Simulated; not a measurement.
# Ligand exchange: C2H5ClSn + NaNH2 → C2H7NSn + NaCl

Species: C2H5ClSn `C[CH2][Sn][Cl]`, singlet; NaNH2 `[NH2][Na]`, singlet; C2H7NSn `C[CH2][Sn][NH2]`, singlet; NaCl, singlet. The partners trade Cl for NH2: Sn–Cl and Na–NH2 bonds give way to Sn–NH2 and Na–Cl.

Shapes, held fixed at every level: PBE0-D4/def2-TZVP. Flexible molecules stand in one conformer, not always the lowest. Programs: an electronic-structure code. The zero-point and thermal change to 298 K, harmonic and unscaled (PBE0-D4/def2-TZVP), is +5.8 kJ/mol.

(1) Estimate ΔH(298 K) of this reaction.

Results:

(1) The highest level, CCSD(T)/def2-TZVPP, gives ΔH(298 K) = -128.0 kJ/mol; the levels span -145.0 to -119.7. The column of differences is taken from that level and isn't an error. No measured value is set beside it here. For atoms past krypton def2 sets carry core potentials with scalar relativity. Correlated rows may include outer-core shells of Na, Sn, which these sets cover unevenly.

| level | kind | ΔH(298 K) (kJ/mol) | less CCSD(T)/def2-TZVPP |
| --- | --- | --- | --- |
| HF/def2-SVP | Hartree–Fock | -145.0 | -17.0 |
| HF/def2-TZVPP | Hartree–Fock | -140.6 | -12.6 |
| SPW92/def2-TZVPP | LDA | -119.7 | +8.3 |
| PBE0-D4/def2-TZVPP | global hybrid | -123.0 | +5.0 |
| CCSD(T)/def2-SVP | coupled cluster or CI | -134.8 | -6.8 |
| CCSD/def2-SVP | coupled cluster or CI | -135.0 | -7.0 |
| CCSD(T)/def2-TZVPP | coupled cluster or CI | -128.0 | 0.0 |

Run times: 20 timed runs behind this (inputs of 2 to 11 atoms) needed 0.15 s to 3 min of wall time each (median 2.4 s), on 2 to 4 threads of Arm Neoverse V1 or Arm Neoverse V2 (where recorded). For example: PBE0-D4/def2-TZVPP single point (4 runs), 0.4 to 2.9 s each; CCSD(T)/def2-TZVPP single point (4 runs), 0.55 s to 3 min each. This isn't a like-for-like benchmark. Some hosts were shared, and the program was a development build.
